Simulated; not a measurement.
All-electron atom: the indium ion In30+ in [Ar] 3d1.

Method: non-relativistic Kohn-Sham, SCAN, spin-polarised, spherical densities, point nucleus; open shells are filled with parallel spins first (spin-orbit coupling, left out, can overturn this in heavy ions); meta-GGA in the generalised Kohn-Sham scheme; relativity is left out, which matters for an element this heavy; computed with a radial shooting solver on a logarithmic mesh with Libxc functionals.

Energy parts (Ry):
part                        energy
total                 -10218.44317
kinetic                10216.68491
electron-nucleus      -22087.20158
Hartree                 1866.74326
exchange-correlation    -214.66975

Orbitals (lengths in bohr, moments of r in powers of bohr; r(max) is where P^2 peaks; r(90%) holds 90 % of the orbital's charge):
\begin{tabular}{lrrrrrr}
orbital & occ. & eigenvalue (Ry) & r(90%) & <r> & <r^2> & r(max) \\ \hline
1s up & 1 & -2080.396 & 0.0552 & 0.03106 & 0.001291 & 0.02056 \\
1s down & 1 & -2080.389 & 0.0552 & 0.03106 & 0.001291 & 0.02056 \\
2s up & 1 & -394.9885 & 0.204 & 0.1330 & 0.02073 & 0.1134 \\
2s down & 1 & -394.5889 & 0.204 & 0.1329 & 0.02071 & 0.1134 \\
2p up & 3 & -376.4482 & 0.184 & 0.1135 & 0.01563 & 0.08899 \\
2p down & 3 & -376.1666 & 0.183 & 0.1134 & 0.01560 & 0.08894 \\
3s up & 1 & -143.1868 & 0.478 & 0.3298 & 0.1236 & 0.3096 \\
3s down & 1 & -142.8334 & 0.479 & 0.3303 & 0.1239 & 0.3099 \\
3p up & 3 & -136.0396 & 0.468 & 0.3167 & 0.1155 & 0.2941 \\
3p down & 3 & -135.6464 & 0.469 & 0.3173 & 0.1159 & 0.2945 \\
3d up & 1 & -124.4937 & 0.427 & 0.2792 & 0.09027 & 0.2340 \\
\end{tabular}

The highest occupied level is 3d up at -1693.8 eV. Spin moment in Bohr magnetons: 1. The electron density at the nucleus is 8.288e+04 e/bohr^3. Summed over all electrons, <r^2> = 1.169 bohr^2, which gives a Langevin (diamagnetic) susceptibility term of -0.926 x 10^-6 cm^3/mol.

Empty levels of this run are not shown, since the potential may be unsettled where no density lies.

Cost: the run behind this took 0.11 s of wall time on one thread (processor not recorded).
